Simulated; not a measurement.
FH2NSiSn: structure from calculated spectroscopic constants

These gas-phase data were calculated for one isomer of FH2NSiSn at PBE0-D3(BJ)/def2-SVP (harmonic, unscaled wavenumbers; equilibrium rotational constants with average atomic masses):

```
rotational constants            : 9.748, 1.498, 1.409 GHz
all wavenumbers above 1500 cm⁻¹ : 3611, 2216
dipole moment                   : 2.77 D (PBE0/def2-TZVPD)
```

Candidates:

(1) `F[SiH2][N]=[Sn]`, a singlet
(2) `F[Si@@H]1[NH][Sn]1`, a singlet

Q: Which structure fits?

A: Candidate (2). The band at 3611 cm⁻¹ lies where the N–H stretch is expected; (1) has no mode between 3250 and 3800 cm⁻¹.

The same quantities for all candidates:

|  | rotational constants (GHz) | wavenumbers above 1500 cm⁻¹ | dipole (D) | E above the lowest, PBE0-D3(BJ)/def2-SVP (kcal/mol) |
| --- | --- | --- | --- | --- |
| (1) | 16.1, 0.9575, 0.9136 | 2236, 2226 | 4.85 | 2.3 |
| (2) | 9.748, 1.498, 1.409 | 3611, 2216 | 2.77 | 0.0 |

Harmonic stretches to hydrogen usually lie a few per cent above observed fundamentals. Each candidate is one conformer. Atoms past krypton carry core potentials. Programs: an electronic-structure code.

Timing: 6 timed runs behind this (inputs of 6 atoms) took 6 to 63 s of wall time each (median 15 s), on 2 threads of AMD EPYC 7R43 (Zen 3). Launch command: `dft run input.yaml --threads 2 --pin off --max-ram 4350MiB --events-out events.jsonl --progress --plain --runs-dir runs`. The hosts were shared with other jobs. The program was a development build.
